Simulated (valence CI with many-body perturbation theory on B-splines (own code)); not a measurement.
## E1 line list for Rn78+

Method: relativistic CI+MBPT: six valence electrons over a frozen Dirac-Fock core [He], a basis of 9 s, 9 p, 8 d, 6 f, 3 g, 1 h functions for each j, with the one-electron correlation potential Σ1, the two-electron term Σ2, the three-electron term Σ3, Breit, model QED; selected CI, second order for the rest, scaled by the run's own slope (own B-spline code, finite nucleus).

No measured spectrum was set against this ion. As an estimate, large intervals hold to a few tenths of a per cent, small ones and those within an open d or f shell to about a per cent. Among the levels kept, up to 1900 cm⁻¹ of a level comes from second order outside the variational space, and about a tenth of that is noise between levels of different J, which matters for small intervals.

Lines 1 to 50 of 228 in falling wavelength, among levels below 1125.9 Ry, chosen from the strongest by gf and those to the six lowest levels. Wavelengths and rates use the calculated energies. Electric multipoles are in the length gauge with retardation, E1 and E2 with the static RPA response of the core. Weak lines are less certain than strong ones. Lines between different terms over intervals too small for the method are left out, as are lines whose strength nearly cancels. The highest levels of a list are the least certain.

Levels are named by their leading jj configuration (3d3/2^4 stands for four electrons in 3d with j = 3/2), which in mixed levels can hold well under half, so a name can repeat and another be missing. Letters in brackets count levels of one name in rising energy.

| λ vac (nm) | Upper | Lower | A (s⁻¹) | S (a.u.) |
| --- | --- | --- | --- | --- |
| 13.72 | (2s^2 2p1/2^2 2p3/2 3d3/2) J=1 | (2s^2 2p1/2^2 2p3/2 3p3/2) J=0 | 2.22e+08 | 8.48e-04 |
| 11.37 | (2s^2 2p1/2^2 2p3/2 3d3/2) J=2 | (2s^2 2p1/2^2 2p3/2 3p3/2) J=2 | 4.03e+08 | 1.46e-03 |
| 11.02 | (2s 2p1/2^2 2p3/2^2 3p1/2) J=1 [a] | (2s 2p1/2^2 2p3/2^2 3s) J=0 | 2.98e+09 | 5.91e-03 |
| 10.65 | (2s^2 2p1/2 2p3/2^2 3p1/2) J=1 [a] | (2s^2 2p1/2 2p3/2^2 3s) J=2 [b] | 1.24e+08 | 2.22e-04 |
| 10.49 | (2s^2 2p1/2^2 2p3/2 3d3/2) J=3 | (2s^2 2p1/2^2 2p3/2 3p3/2) J=2 | 1.73e+08 | 6.91e-04 |
| 10.06 | (2s^2 2p1/2^2 2p3/2 3d3/2) J=1 | (2s^2 2p1/2^2 2p3/2 3p3/2) J=2 | 9.97e+08 | 1.50e-03 |
| 9.990 | (2s^2 2p1/2 2p3/2^2 3p1/2) J=2 [a] | (2s^2 2p1/2 2p3/2^2 3s) J=2 [b] | 3.21e+08 | 7.91e-04 |
| 9.734 | (2s 2p1/2^2 2p3/2^2 3p1/2) J=3 | (2s 2p1/2^2 2p3/2^2 3s) J=2 [a] | 7.27e+09 | 2.32e-02 |
| 9.734 | (2s 2p1/2^2 2p3/2^2 3p1/2) J=2 [a] | (2s 2p1/2^2 2p3/2^2 3s) J=2 [a] | 2.78e+09 | 6.34e-03 |
| 9.144 | (2s^2 2p1/2 2p3/2^2 3p1/2) J=2 [a] | (2s^2 2p1/2 2p3/2^2 3s) J=3 | 3.19e+09 | 6.02e-03 |
| 9.069 | (2s^2 2p1/2 2p3/2^2 3p1/2) J=1 [a] | (2s^2 2p1/2 2p3/2^2 3s) J=1 [a] | 2.70e+09 | 2.98e-03 |
| 8.887 | (2s^2 2p1/2 2p3/2^2 3p1/2) J=3 | (2s^2 2p1/2 2p3/2^2 3s) J=2 [b] | 9.59e+09 | 2.32e-02 |
| 8.737 | (2s 2p1/2^2 2p3/2^2 3p1/2) J=1 [b] | (2s 2p1/2^2 2p3/2^2 3s) J=2 [b] | 1.53e+10 | 1.51e-02 |
| 8.654 | (2s 2p1/2^2 2p3/2^2 3p1/2) J=2 [b] | (2s 2p1/2^2 2p3/2^2 3s) J=2 [b] | 9.49e+09 | 1.52e-02 |
| 8.585 | (2s^2 2p1/2 2p3/2^2 3p1/2) J=2 [a] | (2s^2 2p1/2 2p3/2^2 3s) J=1 [a] | 7.17e+09 | 1.12e-02 |
| 8.574 | (2s^2 2p1/2^2 2p3/2 3d3/2) J=2 | (2s^2 2p1/2^2 2p3/2 3p3/2) J=1 | 1.22e+09 | 1.89e-03 |
| 8.547 | (2s^2 2p1/2 2p3/2^2 3p1/2) J=1 [b] | (2s^2 2p1/2 2p3/2^2 3s) J=1 [b] | 1.31e+10 | 1.21e-02 |
| 8.516 | (2s^2 2p1/2^2 2p3/2 3d3/2) J=2 | (2s^2 2p1/2^2 2p3/2 3p3/2) J=3 | 8.68e+08 | 1.32e-03 |
| 8.514 | (2s^2 2p1/2^2 2p3/2 3p1/2) J=1 | (2s^2 2p1/2^2 2p3/2 3s) J=1 | 3.54e+09 | 3.24e-03 |
| 8.477 | (2s^2 2p1/2^2 2p3/2 3p1/2) J=2 | (2s^2 2p1/2^2 2p3/2 3s) J=1 | 1.02e+10 | 1.54e-02 |
| 8.349 | (2s^2 2p1/2 2p3/2^2 3p1/2) J=1 [b] | (2s^2 2p1/2 2p3/2^2 3s) J=0 | 7.14e+09 | 6.16e-03 |
| 8.217 | (2s 2p1/2^2 2p3/2^2 3p1/2) J=1 [b] | (2s 2p1/2^2 2p3/2^2 3s) J=1 [b] | 3.87e+09 | 3.18e-03 |
| 8.211 | (2s^2 2p1/2 2p3/2^2 3p1/2) J=3 | (2s^2 2p1/2 2p3/2^2 3s) J=3 | 9.93e+09 | 1.90e-02 |
| 8.176 | (2s^2 2p1/2 2p3/2^2 3p1/2) J=1 [a] | (2s^2 2p1/2 2p3/2^2 3s) J=2 [a] | 1.85e+10 | 1.50e-02 |
| 8.143 | (2s 2p1/2^2 2p3/2^2 3p1/2) J=2 [b] | (2s 2p1/2^2 2p3/2^2 3s) J=1 [b] | 1.20e+10 | 1.60e-02 |
| 8.012 | (2s^2 2p1/2^2 2p3/2 3d3/2) J=3 | (2s^2 2p1/2^2 2p3/2 3p3/2) J=3 | 3.52e+09 | 6.25e-03 |
| 7.911 | (2s^2 2p1/2^2 2p3/2 3p1/2) J=1 | (2s^2 2p1/2^2 2p3/2 3s) J=2 | 2.12e+10 | 1.55e-02 |
| 7.879 | (2s^2 2p1/2^2 2p3/2 3p1/2) J=2 | (2s^2 2p1/2^2 2p3/2 3s) J=2 | 1.33e+10 | 1.60e-02 |
| 7.803 | (2s^2 2p1/2^2 2p3/2 3d3/2) J=1 | (2s^2 2p1/2^2 2p3/2 3p3/2) J=1 | 7.62e+08 | 5.36e-04 |
| 7.781 | (2s^2 2p1/2 2p3/2^2 3p1/2) J=2 [a] | (2s^2 2p1/2 2p3/2^2 3s) J=2 [a] | 1.07e+10 | 1.25e-02 |
| 7.780 | (2s 2p1/2^2 2p3/2^2 3p1/2) J=1 [a] | (2s 2p1/2^2 2p3/2^2 3s) J=1 [a] | 1.88e+10 | 1.31e-02 |
| 7.714 | (2s 2p1/2^2 2p3/2^2 3p1/2) J=0 | (2s 2p1/2^2 2p3/2^2 3s) J=1 [a] | 2.80e+10 | 6.34e-03 |
| 7.498 | (2s 2p1/2^2 2p3/2^2 3p1/2) J=3 | (2s 2p1/2^2 2p3/2^2 3s) J=3 | 1.43e+10 | 2.08e-02 |
| 7.498 | (2s 2p1/2^2 2p3/2^2 3p1/2) J=2 [a] | (2s 2p1/2^2 2p3/2^2 3s) J=3 | 2.41e+10 | 2.51e-02 |
| 7.484 | (2s^2 2p1/2^2 2p3/2 3d3/2) J=0 | (2s^2 2p1/2^2 2p3/2 3p3/2) J=1 | 4.80e+09 | 9.93e-04 |
| 7.096 | (2s^2 2p1/2 2p3/2^2 3p1/2) J=3 | (2s^2 2p1/2 2p3/2^2 3s) J=2 [a] | 3.38e+08 | 4.17e-04 |
| 6.361 | (2s^2 2p1/2 2p3/2^2 3p1/2) J=2 [b] | (2s^2 2p1/2 2p3/2^2 3s) J=2 [b] | 1.05e+10 | 6.64e-03 |
| 6.008 | (2s^2 2p1/2 2p3/2^2 3p1/2) J=2 [b] | (2s^2 2p1/2 2p3/2^2 3s) J=3 | 3.58e+10 | 1.91e-02 |
| 5.956 | (2s^2 2p1/2 2p3/2^2 3p1/2) J=0 | (2s^2 2p1/2 2p3/2^2 3s) J=1 [b] | 6.47e+10 | 6.75e-03 |
| 5.761 | (2s^2 2p1/2 2p3/2^2 3p1/2) J=2 [b] | (2s^2 2p1/2 2p3/2^2 3s) J=1 [a] | 9.68e+09 | 4.57e-03 |
| 5.388 | (2s^2 2p1/2 2p3/2^2 3p1/2) J=2 [b] | (2s^2 2p1/2 2p3/2^2 3s) J=2 [a] | 8.71e+09 | 3.36e-03 |
| 4.779 | (2s 2p1/2^2 2p3/2^2 3p1/2) J=1 [b] | (2s 2p1/2^2 2p3/2^2 3s) J=2 [a] | 3.88e+09 | 6.28e-04 |
| 4.754 | (2s 2p1/2^2 2p3/2^2 3p1/2) J=2 [b] | (2s 2p1/2^2 2p3/2^2 3s) J=2 [a] | 2.35e+09 | 6.23e-04 |
| 3.893 | (2s^2 2p1/2^2 2p3/2 3d5/2) J=2 | (2s^2 2p1/2^2 2p3/2 3p3/2) J=2 | 7.45e+10 | 1.08e-02 |
| 3.871 | (2s^2 2p1/2^2 2p3/2 3d5/2) J=1 | (2s^2 2p1/2^2 2p3/2 3p3/2) J=0 | 1.08e+11 | 9.29e-03 |
| 3.686 | (2s^2 2p1/2^2 2p3/2 3d5/2) J=3 | (2s^2 2p1/2^2 2p3/2 3p3/2) J=2 | 2.03e+11 | 3.50e-02 |
| 3.639 | (2s^2 2p1/2^2 2p3/2 3d5/2) J=4 | (2s^2 2p1/2^2 2p3/2 3p3/2) J=3 | 2.57e+11 | 5.50e-02 |
| 3.510 | (2s^2 2p1/2^2 2p3/2 3d5/2) J=1 | (2s^2 2p1/2^2 2p3/2 3p3/2) J=2 | 1.34e+10 | 8.56e-04 |
| 3.502 | (2s^2 2p1/2^2 2p3/2 3d5/2) J=2 | (2s^2 2p1/2^2 2p3/2 3p3/2) J=1 | 1.78e+11 | 1.89e-02 |
| 3.492 | (2s^2 2p1/2^2 2p3/2 3d5/2) J=2 | (2s^2 2p1/2^2 2p3/2 3p3/2) J=3 | 7.38e+09 | 7.75e-04 |

Timing: the calculation behind this took 6.6 min (wall time) on one thread of Intel Xeon at 2.3 GHz. The host was shared with other jobs, which can slow a run.
